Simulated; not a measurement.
Reactions of Cl3H3SiSn, SMILES `Cl[Si](Cl)(Cl)[SnH3]`.

Isolated molecules relaxed with PBE0-D4/def2-TZVP; ΔE leaves out vibrations. CBS: MP2 limit from def2 TZ/QZ plus the TZ coupled-cluster correction, frozen cores. This one scheme is used for every species. Functionals use def2-TZVPP. def2 core potentials past Kr. For I, Se, Sn outer-core shells are correlated without core-valence functions, which leaves a few kJ/mol of doubt a bond. Scalar relativity is left out up to krypton. One conformer a species, not always the lowest.

```csv
reaction,PBE0-D4 (kcal/mol),PBE-D4 (kcal/mol)
`Cl[Si](Cl)(Cl)[SnH3]` + `C=CS` → `C=CS[Si](Cl)(Cl)Cl` + `[SnH4]`,-6.4,-5.8
`Cl[Si](Cl)(Cl)[SnH3]` + H₂Se → `Cl[Si](Cl)(Cl)[SeH]` + `[SnH4]`,-7.3,-6.5
`Cl[Si](Cl)(Cl)[SnH3]` + NH₃ → `N[Si](Cl)(Cl)Cl` + `[SnH4]`,-8.1,-6.3
`Cl[Si](Cl)(Cl)[SnH3]` + HI → `[SnH3][I]` + trichlorosilane,-19.2,-17.3
`Cl[Si](Cl)(Cl)[SnH3]` + `OB(O)O` → `OB(O)O[Si](Cl)(Cl)Cl` + `[SnH4]`,-16.6,-14.4
`Cl[Si](Cl)(Cl)[SnH3]` + `C=N` → `C=[N][SnH3]` + trichlorosilane,11.0,11.0
`Cl[Si](Cl)(Cl)[SnH3]` + `[SiH3]C=S` → `S=C[SiH2][SnH3]` + trichlorosilane,-1.7,-1.5
`Cl[Si](Cl)(Cl)[SnH3]` + `OC(F)(F)F` → `FC(F)(F)[O][SnH3]` + trichlorosilane,-0.1,0.1
```

(1) Give the CCSD(T)/CBS values in the same order. (An estimate is asked.)

Largest T1 diagnostic: 0.015, for `[SiH3]C=S`.

## Answers

(1) Computed: -6.0, -7.1, -8.7, -21.5, -18.2, 8.5, -1.4, -3.9 kcal/mol.

Wall-clock times of runs on species here (2 to 10 atoms): PBE-D4/def2-TZVPP single point (19 runs), 0.4 to 8.6 s each on 2 to 4 threads, plus one NVIDIA H100 GPU for 2 of the runs; PBE0-D4/def2-TZVP vibrational analysis (15 runs), 3.6 s to 6.9 min each on 2 to 4 threads. They ran on various AMD EPYC, Arm Neoverse and Intel Xeon processors (where recorded). Some hosts and some GPUs were shared with other jobs. The program was a development build.
